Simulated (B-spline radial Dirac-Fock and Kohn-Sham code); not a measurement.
**Core and valence levels of Hs³⁵⁺**

System: hassium as Hs³⁵⁺, [Xe] 4f14 5d5 (predicted ground configuration); nuclear rms radius 5.9666 fm (A = 269).

Input file task.json (cfg lists n, l and occupation; rrms is the nuclear radius in fm):

```json
{"items": [{
  "Z": 108,
  "q": 35,
  "cfg": [[1, 0, 2], [2, 0, 2], [2, 1, 6], [3, 0, 2], [3, 1, 6], [3, 2, 10], [4, 0, 2], [4, 1, 6], [4, 2, 10], [4, 3, 14], [5, 0, 2], [5, 1, 6], [5, 2, 5]],
  "A": 269,
  "rrms": 5.9666,
  "do": ["binding"]
}]}
```

Run with: `python xray_run.py task.json out`

These are calculated numbers from an atomic code on a B-spline grid; the model is Dirac-Fock (average of configuration) total-energy differences with a finite nucleus, the Breit interaction including its frequency dependence, and self-energy and vacuum-polarisation corrections. No correlation. Energies are counted from the vacuum level.

All terms are in eV, carry their sign (relaxation lowers the binding energy) and add up to the binding energy; ⟨r⟩ is the mean radius of the orbital in the initial state.

```csv
subshell,−ε (Koopmans),relaxation,Gaunt,retardation,self-energy,vacuum polarisation,binding energy,⟨r⟩ (bohr)
K,175602.1,-106.45,-951.01,92.40,-684.16,223.42,174176.3,0.011
L1,36169.9,-56.23,-128.77,10.90,-127.00,41.48,35910.2,0.043
L2,35127.7,-63.73,-212.37,16.37,-24.21,8.99,34852.7,0.034
L3,26289.1,-53.10,-119.90,31.46,-11.53,-1.10,26134.9,0.047
M1,10501.3,-26.51,-28.20,2.65,-29.60,9.99,10429.6,0.114
M2,10014.3,-28.58,-44.91,2.71,-6.47,2.42,9939.5,0.106
M3,7874.6,-23.20,-24.92,6.85,-3.36,-0.36,7829.6,0.128
M4,7131.0,-27.34,-19.53,2.07,1.54,-0.40,7087.3,0.109
M5,6750.8,-25.73,-14.04,2.25,0.65,-0.36,6713.6,0.116
N1,3749.7,-8.01,-7.74,0.77,-8.45,2.88,3729.2,0.243
N2,3516.2,-8.39,-12.10,0.73,-1.71,0.69,3495.4,0.239
N3,2901.3,-6.14,-6.25,1.88,-0.86,-0.13,2889.8,0.279
N4,2539.1,-6.78,-4.25,0.42,0.48,-0.13,2528.9,0.270
N5,2434.6,-6.19,-2.83,0.49,0.25,-0.12,2426.2,0.281
N6,1962.8,-7.43,-1.05,-0.02,0.50,-0.10,1954.7,0.260
N7,1932.5,-7.10,-0.38,0.00,0.39,-0.10,1925.3,0.265
O1,1681.1,-1.28,-2.53,0.26,-2.68,0.92,1675.8,0.469
O2,1570.6,-1.31,-3.74,0.22,-0.52,0.22,1565.5,0.475
O3,1375.3,-0.90,-1.97,0.63,-0.26,-0.05,1372.7,0.537
"O4,5",1195.1,-0.80,-0.99,0.16,0.11,-0.04,1193.5,0.568
```

For the deepest level, K (1s), the Breit terms make up -0.493 % of the binding energy, QED -0.265 % and orbital relaxation -0.061 %.

Going to the tabulated ground configuration of the next ion removes an electron from O4,5 (5d), computed at 1193.5 eV. NIST lists 1180 ± 5 eV as the ionisation energy of this species (theoretical), -13.53 eV from the computed value. Where a p, d or f shell is open in either ion the computed value averages over both j values and all terms, while the table refers to the lowest levels; that difference holds spin-orbit splitting (largest in heavy or highly charged ions), term energies where several electrons share open shells, and correlation, and it can reach 10 % or more.
